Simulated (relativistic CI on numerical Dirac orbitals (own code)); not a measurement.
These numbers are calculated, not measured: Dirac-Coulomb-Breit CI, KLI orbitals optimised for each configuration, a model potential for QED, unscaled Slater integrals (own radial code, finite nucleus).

The strongest absorption lines from the ground level of an ion, among the configurations computed and to levels below about 92.4 eV (vacuum wavelength in nm, gf): 13.866 (0.45), 13.925 (0.35), 14.086 (0.17), 14.605 (0.59), 14.626 (0.74), 14.646 (0.2), 14.651 (0.17), 14.845 (0.32).

Q: Which ion is it?
A. Th XVIII
B. Rn XVI
C. Rn XII
D. Rn XIV

A: D. Rn XIV has 73 electrons and the ground level 5s2 5p6 5d5 6S_5/2; the strongest line goes to 5s2 5p6 5d4 6p 4D°_7/2. The pattern of lines fixes the number of electrons, and along that sequence the line energies rise steadily with the charge (about as its square where n changes within one kind of shell, about linearly where n is kept but much faster in heavy ions where fine structure, which grows about as Z⁴, sets the gap, and irregularly where shells cross), which fixes Z. Configurations outside the model, such as inner-shell arrays, can give stronger lines. At this charge energies of transitions that change n are usually good to better than 1 %, and those within a shell (Δn = 0) to a few per cent. Terms inside the open d or f shell come out 10 to 20 % too wide with unscaled integrals. Levels and lines within the n = 5 or 6 shells can be off by up to 10 % or somewhat more, and those that change n by about 2 %, since core polarisation is missing.

LS names give the leading component of a level, which can be under half, so a name can repeat, a term be missing and a line seem to break the LS rules.

Timing: the calculation behind this took 2.1 s on one thread of Intel Xeon Platinum 8375C (Ice Lake). The host was shared with other jobs.
